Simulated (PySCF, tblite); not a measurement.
C5H5FO2.
Structure used (GFN2-xTB), in Å, numbered top down from 1:
```xyz
13
C5H5FO2 angstrom
O     -0.3268    2.2010   -1.0152
C      0.2086    1.2358   -0.5510
O      1.5461    1.1018   -0.4264
C      1.8660   -0.1469    0.1544
C      0.5522   -0.8130    0.3936
C     -0.4223   -0.0040   -0.0190
C     -1.8977   -0.1768   -0.0117
F     -2.2531   -1.3888    0.5201
H      2.4267    0.0223    1.0806
H      2.5030   -0.7109   -0.5363
H      0.4654   -1.7890    0.8315
H     -2.2974   -0.1340   -1.0318
H     -2.3752    0.6029    0.5935
```

The calculation used PBE0/def2-SVPD in PySCF (dipole) on a GFN2-xTB geometry, gas phase.

Take the most abundant isotopes and a rigid rotor. The values belong to one conformer with, in the numbering `[O:1]=[C:2]1[O:3][CH2:4][CH:5]=[C:6]1[CH2:7][F:8]`, C5–C6–C7–F8 0°.

(1) What are A, B and C (cm⁻¹)?

(2) What kind of rotor is it?

(3) Is it planar, by Δ = Ic − Ia − Ib?

(4) Give the other two planar moments, Paa and Pbb, and the rms extents of the mass along the axes.

(5) List the rotational levels J(Ka,Kc) to J = 5 (MHz).

(6) Which lines would a microwave search look for?

(7) Estimate the classical rotational partition function at 10 K, 25 K and 298.15 K.

Answers

(1) Ia = 138.99, Ib = 303.79, Ic = 436.38 u·Å²; 505379 MHz·u·Å²/I gives 3636, 1664 and 1158 MHz, that is A = 0.12129, B = 0.05549, C = 0.03863 cm⁻¹.

(2) An asymmetric top. Ray's parameter κ = (2B − A − C)/(A − C) = -0.592; −1 is the prolate and +1 the oblate limit.

(3) Not planar: Δ = Ic − Ia − Ib = -6.40 u·Å². For a rigid frame Δ = −2 Σ m c², so Σ m c² = 3.20 u·Å² lies off the ab plane, practically all of it from hydrogen. The atom farthest from that plane is 0.89 Å away.

(4) Paa = Σ m a² = (Ib + Ic − Ia)/2 = 300.59 and Pbb = Σ m b² = (Ia + Ic − Ib)/2 = 135.79 u·Å². With the mass M = 116.03 u, the rms extents √(P/M) along a, b and c are 1.61, 1.08, 0.17 Å.

(5) Above 0(0,0):
J = 1: 1(0,1) 2822, 1(1,1) 4794, 1(1,0) 5300
J = 2: 2(0,2) 8380, 2(1,2) 9932, 2(1,1) 11449, 2(2,1) 17366, 2(2,0) 17452
J = 3: 3(0,3) 16519, 3(1,3) 17590, 3(1,2) 20613, 3(2,2) 25832, 3(2,1) 26243, 3(3,1) 37007, 3(3,0) 37017
J = 4: 4(0,4) 27068, 4(1,4) 27719, 4(1,3) 32711, 4(2,3) 37052, 4(2,2) 38200, 4(3,2) 48441, 4(3,1) 48504, 4(4,1) 63889, 4(4,0) 63889
J = 5: 5(0,5) 39916, 5(1,5) 40273, 5(1,4) 47612, 5(2,4) 50971, 5(2,3) 53374, 5(3,3) 62760, 5(3,2) 63003, 5(4,2) 78186, 5(4,1) 78194, 5(5,1) 98039, 5(5,0) 98039
Those of J = 1 are B + C, A + C and A + B.

(6) The dipole components are |μa| = 0.57 D, |μb| = 3.54 D, |μc| = 0.00 D; the mirror of this Cs structure is the ab plane, so μc vanishes by symmetry and there are no c-type lines. The squared components, which scale the intensities, stand as 0.03 : 1.00 (a : b). Some lines, for components of 0.1 D or more:

```json
{"type": "a", "branch": "Q", "J(Ka,Kc)": "3(2,1) ← 3(2,2)", "MHz": "412", "lower level (cm⁻¹)": "0.862"}
{"type": "a", "branch": "Q", "J(Ka,Kc)": "2(1,1) ← 2(1,2)", "MHz": "1516", "lower level (cm⁻¹)": "0.331"}
{"type": "a", "branch": "Q", "J(Ka,Kc)": "3(1,2) ← 3(1,3)", "MHz": "3024", "lower level (cm⁻¹)": "0.587"}
{"type": "b", "branch": "Q", "J(Ka,Kc)": "2(1,1) ← 2(0,2)", "MHz": "3069", "lower level (cm⁻¹)": "0.280"}
{"type": "b", "branch": "R", "J(Ka,Kc)": "3(1,2) ← 2(2,1)", "MHz": "3247", "lower level (cm⁻¹)": "0.579"}
{"type": "b", "branch": "R", "J(Ka,Kc)": "2(0,2) ← 1(1,1)", "MHz": "3586", "lower level (cm⁻¹)": "0.160"}
{"type": "a", "branch": "Q", "J(Ka,Kc)": "4(1,3) ← 4(1,4)", "MHz": "4992", "lower level (cm⁻¹)": "0.925"}
{"type": "b", "branch": "Q", "J(Ka,Kc)": "4(1,3) ← 4(0,4)", "MHz": "5643", "lower level (cm⁻¹)": "0.903"}
{"type": "b", "branch": "Q", "J(Ka,Kc)": "2(2,0) ← 2(1,1)", "MHz": "6003", "lower level (cm⁻¹)": "0.382"}
{"type": "a", "branch": "R", "J(Ka,Kc)": "2(1,1) ← 1(1,0)", "MHz": "6149", "lower level (cm⁻¹)": "0.177"}
{"type": "b", "branch": "R", "J(Ka,Kc)": "3(0,3) ← 2(1,2)", "MHz": "6587", "lower level (cm⁻¹)": "0.331"}
{"type": "b", "branch": "R", "J(Ka,Kc)": "4(1,3) ← 3(2,2)", "MHz": "6879", "lower level (cm⁻¹)": "0.862"}
{"type": "b", "branch": "R", "J(Ka,Kc)": "2(1,2) ← 1(0,1)", "MHz": "7111", "lower level (cm⁻¹)": "0.094"}
{"type": "b", "branch": "Q", "J(Ka,Kc)": "2(2,1) ← 2(1,2)", "MHz": "7434", "lower level (cm⁻¹)": "0.331"}
{"type": "a", "branch": "R", "J(Ka,Kc)": "3(1,3) ← 2(1,2)", "MHz": "7658", "lower level (cm⁻¹)": "0.331"}
{"type": "a", "branch": "R", "J(Ka,Kc)": "3(1,2) ← 2(1,1)", "MHz": "9165", "lower level (cm⁻¹)": "0.382"}
{"type": "b", "branch": "Q", "J(Ka,Kc)": "4(3,1) ← 4(2,2)", "MHz": "10304", "lower level (cm⁻¹)": "1.274"}
{"type": "a", "branch": "R", "J(Ka,Kc)": "4(2,3) ← 3(2,2)", "MHz": "11220", "lower level (cm⁻¹)": "0.862"}
{"type": "b", "branch": "Q", "J(Ka,Kc)": "4(3,2) ← 4(2,3)", "MHz": "11389", "lower level (cm⁻¹)": "1.236"}
{"type": "a", "branch": "R", "J(Ka,Kc)": "4(2,2) ← 3(2,1)", "MHz": "11957", "lower level (cm⁻¹)": "0.875"}
{"type": "b", "branch": "R", "J(Ka,Kc)": "2(2,0) ← 1(1,1)", "MHz": "12657", "lower level (cm⁻¹)": "0.160"}
{"type": "b", "branch": "R", "J(Ka,Kc)": "3(2,2) ← 2(1,1)", "MHz": "14383", "lower level (cm⁻¹)": "0.382"}
{"type": "b", "branch": "R", "J(Ka,Kc)": "3(3,0) ← 2(2,1)", "MHz": "19650", "lower level (cm⁻¹)": "0.579"}
{"type": "b", "branch": "R", "J(Ka,Kc)": "4(2,2) ← 3(1,3)", "MHz": "20611", "lower level (cm⁻¹)": "0.587"}
{"type": "b", "branch": "R", "J(Ka,Kc)": "4(4,0) ← 3(3,1)", "MHz": "26882", "lower level (cm⁻¹)": "1.234"}
```

(7) Point group Cs, symmetry number σ = 1; q = (√π/σ)·√((kT/h)³/(ABC)), k/h = 20836.6 MHz/K: 2010 at 10 K, 7960 at 25 K, 328000 at 298.15 K.

Its GFN2-xTB frequencies are all real (lowest 55 cm⁻¹). No vibrational averaging or centrifugal distortion is included, and the geometry carries the error of its method.

Wall times with 13 atoms in the input: TDDFT PBE0/def2-SVPD in PySCF, 32 s, on one thread of Arm Neoverse V1. The hosts were shared with other jobs, which can slow a run.
